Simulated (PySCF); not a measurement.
**Frontier orbitals and the lowest excitations**

CH9Cl2NSi3.
Z-matrix (Å and degrees, GFN2-xTB geometry), rows numbered from 1:
```
Si
N   1  1.7588
Si  2  1.7565  1  116.60
Si  2  1.7241  1  120.58  3  -166.57
C   4  1.9316  2  109.34  1    75.37
Cl  5  1.7727  4  109.69  2   -62.41
Cl  5  1.7735  4  109.35  2    57.83
H   1  1.4593  2  107.07  3  -169.42
H   1  1.4629  2  109.95  3    68.60
H   1  1.4633  2  106.12  3   -50.60
H   3  1.4634  2  110.24  1   -67.66
H   3  1.4602  2  106.83  1   171.01
H   3  1.4628  2  106.38  1    52.05
H   4  1.4590  2  110.52  1  -168.40
H   4  1.4603  2  110.75  1   -40.96
H   5  1.0888  4  114.98  2   177.59
```

Computed, not measured: PySCF, TDDFT CAM-B3LYP/def2-SVPD, vertical, gas phase, core orbitals frozen in the response.

Frontier orbitals with the atoms that hold most of them (Löwdin shares over 4%, at most four atoms; ? is withheld):

```json
{"orbital": "HOMO-3", "ε (eV)": "-10.64", "atoms": "Cl6 34%, Cl7 26%, Si1 8%, C5 6%"}
{"orbital": "HOMO-2", "ε (eV)": "-10.17", "atoms": "Cl7 47%, Cl6 45%"}
{"orbital": "HOMO-1", "ε (eV)": "-9.82", "atoms": "?"}
{"orbital": "HOMO", "ε (eV)": "-8.97", "atoms": "?"}
{"orbital": "LUMO", "ε (eV)": "0.54", "atoms": "Cl7 16%, Si4 15%, Cl6 14%, C5 12%"}
{"orbital": "LUMO+1", "ε (eV)": "0.81", "atoms": "Cl6 18%, Si1 13%, Cl7 12%, Si3 11%"}
{"orbital": "LUMO+2", "ε (eV)": "1.07", "atoms": "Si4 21%, Si3 12%, Si1 11%, Cl7 9%"}
```

(1) Which atoms hold the HOMO-1, and with what shares?

(2) Which atoms hold the HOMO, and with what shares?

(3) How does S1 compare with the orbital gap of 9.51 eV?

## Answers

(1) Cl7 (bonded to C) 25%; Cl6 (bonded to C) 24%; N2 (bonded to 3 Si) 17%; C5 (bonded to 2 Cl, Si and H) 10%. By element: chlorine 50%, nitrogen 17%, carbon 10%.

(2) N2 (bonded to 3 Si) 36%; C5 (bonded to 2 Cl, Si and H) 12%; Si4 (bonded to C, N and 2 H) 8%; Si1 (bonded to N and 3 H) 7%. By element: nitrogen 36%, silicon 15% or more, carbon 12%.

(3) S1 is at 6.28 eV (f = 0.0060), 3.23 eV below the gap, made of HOMO→LUMO (79%), HOMO-1→LUMO+1 (9%). 

Next come S2 at 6.53 eV (f 0.0080), HOMO→LUMO+1 (64%), HOMO-1→LUMO (22%); S3 at 6.95 eV (f 0.0033), HOMO→LUMO+3 (40%), HOMO-1→LUMO+3 (16%), HOMO-2→LUMO (10%); S4 at 7.16 eV (f 0.017), HOMO-2→LUMO (31%), HOMO-2→LUMO+1 (17%); S5 at 7.24 eV (f 0.0063), HOMO→LUMO+4 (18%), HOMO-1→LUMO (15%), HOMO→LUMO+1 (12%).

Löwdin shares depend on the basis, the more so with diffuse functions.

One conformer stands for the species.

Without π bonds the low states are Rydberg-like; a valence basis with one diffuse set may place them up to an eV too high.

The TDDFT CAM-B3LYP/def2-SVPD run behind this (16 atoms in its input) took 2.4 min of wall time on one thread of Arm Neoverse N1, with a peak memory of 1.1 GiB. The host was shared with other jobs, which can slow a run.
